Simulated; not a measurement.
Reactions of ClF2GeHO (`[OH][Ge]([F])([F])[Cl]`).

Isolated molecules relaxed with PBE0-D4/def2-TZVP; ΔE leaves out vibrations. CCSD(T)/CBS is the MP2 limit (def2-TZVPP, def2-QZVPP) plus CCSD(T) − MP2 in def2-TZVPP, frozen cores. This one scheme is used for every species. def2 core potentials past Kr. For Br, Ge, I, In, Se outer-core shells are correlated without core-valence functions, which leaves a few kJ/mol of doubt a bond. Scalar relativity is left out up to krypton. One conformer a species, not always the lowest.

(1) Order these by ΔE at CCSD(T)/CBS, lowest first. (Best estimate.)
A. `[OH][Ge]([F])([F])[Cl]` + `C[SiH](F)CS` → `[OH][Ge]([F])([F])[SH]` + `C[SiH](F)CCl`
B. `[OH][Ge]([F])([F])[Cl]` + `[NH2][Al]([F])[Br]` → `[NH2][Ge]([OH])([F])[Cl]` + `[F][Al]([F])[Br]`
C. `[OH][Ge]([F])([F])[Cl]` + `C[CH2][In]([Cl])[Cl]` → `[F][Ge]([F])([Cl])[Cl]` + `C[CH2][In]([OH])[Cl]`
D. `[OH][Ge]([F])([F])[Cl]` + CH₄ → `[CH3][Ge]([OH])([F])[F]` + HCl
E. `[OH][Ge]([F])([F])[Cl]` + H–F → `[OH][Ge]([F])([F])[F]` + HCl
F. `[OH][Ge]([F])([F])[Cl]` + H₂Se → `[F][Ge]([F])([Cl])[SeH]` + H₂O
G. `[OH][Ge]([F])([F])[Cl]` + H₂S → `[F][Ge]([F])([SH])[Cl]` + H₂O
H. `[OH][Ge]([F])([F])[Cl]` + HI → `[F][Ge]([F])([Cl])[I]` + H₂O

Largest T1 diagnostic: 0.014, for `C[CH2][In]([OH])[Cl]`.

Results:

(1) B (-51.1 kJ/mol), H (-38.2 kJ/mol), F (-22.9 kJ/mol), G (-11.1 kJ/mol), E (+11.6 kJ/mol), A (+32.4 kJ/mol), D (+50.8 kJ/mol), C (+67.7 kJ/mol).

Wall times of runs on species here (2 to 12 atoms): PBE0-D4/def2-TZVPP single point (22 runs), 0.15 to 12 s each on 2 to 4 threads; PBE0-D4/def2-TZVP vibrational analysis (20 runs), 0.8 s to 3.3 min each on 2 to 4 threads, plus one NVIDIA H100 GPU for one of the runs. They ran on various AMD EPYC, Arm Neoverse and Intel Xeon processors (where recorded). Some hosts and some GPUs were shared, so the times are rough. The program was a development build.
